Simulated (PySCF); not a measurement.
From a computed spectrum to the compound

A species of 9 atoms with charge 1 has these harmonic modes (PBE0, small Gaussian bases with core potentials, PySCF 2.14.0):

```json
{"cm⁻¹": "120", "km/mol": "27.2", "symmetry": "b1"}
{"cm⁻¹": "218", "km/mol": "12.9", "symmetry": "a1"}
{"cm⁻¹": "246", "km/mol": "0.0", "symmetry": "a2"}
{"cm⁻¹": "288", "km/mol": "6.0", "symmetry": "b2"}
{"cm⁻¹": "397", "km/mol": "67.1", "symmetry": "a1"}
{"cm⁻¹": "407", "km/mol": "38.9", "symmetry": "b1"}
{"cm⁻¹": "497", "km/mol": "33.8", "symmetry": "b2"}
{"cm⁻¹": "827", "km/mol": "14.7", "symmetry": "b1"}
{"cm⁻¹": "921", "km/mol": "5.0", "symmetry": "a1"}
{"cm⁻¹": "1029", "km/mol": "4.9", "symmetry": "b1"}
{"cm⁻¹": "1040", "km/mol": "12.0", "symmetry": "a1"}
{"cm⁻¹": "1059", "km/mol": "0.0", "symmetry": "a2"}
{"cm⁻¹": "1153", "km/mol": "0.1", "symmetry": "b2"}
{"cm⁻¹": "1351", "km/mol": "164.4", "symmetry": "b2"}
{"cm⁻¹": "1406", "km/mol": "148.0", "symmetry": "a1"}
{"cm⁻¹": "1497", "km/mol": "89.9", "symmetry": "b2"}
{"cm⁻¹": "1570", "km/mol": "396.7", "symmetry": "b2"}
{"cm⁻¹": "1701", "km/mol": "533.3", "symmetry": "a1"}
{"cm⁻¹": "3105", "km/mol": "28.6", "symmetry": "a1"}
{"cm⁻¹": "3106", "km/mol": "18.4", "symmetry": "b2"}
{"cm⁻¹": "3251", "km/mol": "2.5", "symmetry": "a1"}
```

Which species is it, and in which structure?

[Nd(mal)]+ (singlet in the valence; each metal's 4f electrons, 4 of them, lie in its core potential, out of spins and levels):
```xyz
9

Nd    0.0000    0.0000   -0.8968
O     1.3992    0.0000    0.9450
O    -1.3992    0.0000    0.9450
C     1.2329    0.0000    2.2058
C    -1.2329    0.0000    2.2058
C     0.0000    0.0000    2.8675
H     2.1490    0.0000    2.8242
H    -2.1490    0.0000    2.8242
H     0.0000    0.0000    3.9581
```
Ideal gas at 298.15 K and 1 bar: S = 350.4 J/(mol K), Cp = 92.3 J/(mol K), H − H(0 K) = 18.5 kJ/mol (rigid rotor, harmonic modes, spin degeneracy alone, that of the 4f electrons in the core included). An lcecp potential fixes the number of 4f electrons, so in runs with it no electron can move into or out of that shell; real Nd(II) is rare or takes another configuration.
 Other answers can fit too; this one was computed.

Time and hardware: the PySCF run behind this (9 atoms in its input) took 1.9 min of wall time on 2 threads of Arm Neoverse V2. The host was shared, so the time is rough.
